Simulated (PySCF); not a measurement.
Order these species by their calculated properties.

All species are isolated and taken at one optimised geometry, non-relativistic unless stated; the electronic structure was computed with PySCF and density fitting.

The conformers computed, where there is a choice (atom-mapped SMILES and torsion angles):
- `[CH3:1][C:2]([CH3:3])([CH3:4])[NH:5][Si@@H:6]1[CH2:7][CH:8]=[N:9]1`: C1–C2–N5–Si6 -81°, C2–N5–Si6–C7 -106°
- `[CH2:1][C:2]#[C:3][SiH2:4][N:5]([SiH3:6])[CH:7]=[O:8]`: C3–Si4–N5–Si6 179°, Si4–N5–C7–O8 180°
- `[CH2:1]=[C:2]([F:3])[CH2:4][SiH2:5][CH2:6][CH2:7][C:8]#[N:9]`: C1–C2–C4–Si5 -111°, C2–C4–Si5–C6 172°, C4–Si5–C6–C7 -175°, Si5–C6–C7–C8 180°
- `[CH3:1][CH:2]([CH3:3])[SiH2:4][CH2:5][C:6]([F:7])([F:8])[Cl:9]`: C1–C2–Si4–C5 -60°, C2–Si4–C5–C6 -158°, Si4–C5–C6–F7 -176°
- `[CH3:1]/[C:2](=[C:3](\[SiH3:4])[CH2:5][F:6])[CH:7]([CH3:8])[CH3:9]`: C2–C3–C5–F6 -69°, C1–C2–C7–C8 80°
- `[CH2:1]=[N:2][C@@H:3]([CH3:4])[Si@H:5]([F:6])[C:7]#[C:8][CH3:9]`: C1–N2–C3–C4 137°, N2–C3–Si5–F6 -174°
- `[CH3:1][C@@H:2]([F:3])[C@@H:4]1[CH2:5][CH2:6][Si@H:7]1[C:8]#[N:9]`: C1–C2–C4–C5 -60°
- `[CH3:1][CH2:2][CH2:3]/[C:4]([CH3:5])=[C:6](/[SiH3:7])[CH2:8][F:9]`: C1–C2–C3–C4 179°, C2–C3–C4–C5 -97°, C4–C6–C8–F9 139°
- `[CH:1]#[C:2][C:3](=[O:4])[O:5][Si@H:6]([CH3:7])[C:8](=[O:9])[OH:10]`: C2–C3–O5–Si6 180°, C3–O5–Si6–C7 -66°, O5–Si6–C8–O9 118°, H–O10–C8–Si6 180°
- `[CH:1]#[C:2][C@@H:3]1[CH2:4][CH2:5][C@H:6]1[NH:7][SiH2:8][F:9]`: C5–C6–N7–Si8 -162°, C6–N7–Si8–F9 -179°

The conformers of `CCN(C)[C@H]1C=N[SiH2]C1` aren't listed.

Question: Rank by smallest rotational constant, lowest first (GFN2-xTB).
A. `[CH2]C#C[SiH2]N([SiH3])C=O` [radical]
B. `C=C(F)C[SiH2]CCC#N`
C. `CC(C)[SiH2]CC(F)(F)Cl`
D. `CC(C)(C)N[Si@@H]1CC=N1`
E. `CC1=N[CH]CC1` [radical]

Answer: B (0.406 GHz), C (0.504 GHz), A (0.581 GHz), D (0.742 GHz), E (2.426 GHz).

Question: Give the two extremes of that set in cm⁻¹.

Answer: `C=C(F)C[SiH2]CCC#N`: 0.0135 cm⁻¹; `CC1=N[CH]CC1` [doublet state]: 0.0809 cm⁻¹.

Question: Rank by dipole moment, highest first (PBE0/pcSseg-1 at GFN2-xTB geometries).
A. `C/C(=C(\[SiH3])CF)C(C)C`
B. `C=N[C@@H](C)[Si@H](F)C#CC`
C. `C[C@@H](F)[C@@H]1CC[Si@H]1C#N`
D. `CC(C)(C)N[Si@@H]1CC=N1`

Answer: C (3.50 D), B (3.28 D), D (2.71 D), A (1.98 D).

Question: Give the two extremes of that set in atomic units.

Answer: `C/C(=C(\[SiH3])CF)C(C)C`: 0.78 au; `C[C@@H](F)[C@@H]1CC[Si@H]1C#N`: 1.38 au.

Question: Rank by HOMO–LUMO gap, lowest first (PBE0/pcSseg-1 at GFN2-xTB geometries).
A. `CC(N[Si@H]1N=CC1)(C)C`
B. `C([Si@H]1[C@H]([C@H](F)C)CC1)#N`
C. `CC(C)[SiH2]CC(F)(F)Cl`
D. `CCC/C(C)=C(/[SiH3])CF`

Answer: A (6.50 eV), D (6.94 eV), B (7.42 eV), C (8.70 eV).

Question: Rank by HOMO energy, highest first (PBE0/pcSseg-1 at GFN2-xTB geometries).
A. `CC(C)(C)N[Si@@H]1CC=N1`
B. `C#CC(=O)O[Si@H](C)C(=O)O`
C. `C(C)#C[Si@H]([C@H](C)N=C)F`
D. `C(=C(\[SiH3])CF)(/CCC)C`
E. `CCN(C)[C@H]1C=N[SiH2]C1`
F. `C#C[C@@H]1CC[C@H]1N[SiH2]F`

Answer: E (-6.23 eV), A (-6.55 eV), F (-6.89 eV), D (-7.14 eV), C (-7.28 eV), B (-7.95 eV).

Run times: 12 timed runs behind this (inputs of 14 to 24 atoms) took 33 s to 2 min of wall time each (median 75 s), on one thread of various Arm Neoverse processors. The hosts were shared with other jobs.
